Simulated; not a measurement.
H, 1 electrons, occupied as 1s1. All-electron calculation, scalar-relativistic Kohn-Sham, LDA (Slater exchange, VWN5 correlation), spin-polarised, spherical densities, finite nucleus; open shells are filled with parallel spins first; Gaussian nuclear charge, rms radius 0.8783 fm. Program: a radial shooting solver on a logarithmic mesh with Libxc functionals.

Normalised radial functions P(r) = r R(r), r in bohr:

r	1s up
0.09995	0.1762
0.126	0.2165
0.159	0.2641
0.1989	0.3173
0.2508	0.3797
0.3163	0.4482
0.3957	0.5175
0.499	0.5881
0.6293	0.6507
0.7936	0.6964
0.9929	0.7152
1.252	0.6997
1.579	0.6433
1.976	0.5515
2.491	0.4283
3.142	0.2957
3.963	0.1764
4.957	0.0904
6.252	0.0365

1s up: eigenvalue -7.319 eV, 0 radial nodes, <r> = 1.58 bohr, 90 % of the charge inside 2.84 bohr.

Time and hardware: the run behind this took 0.02 s (wall time) on one thread (processor not recorded).
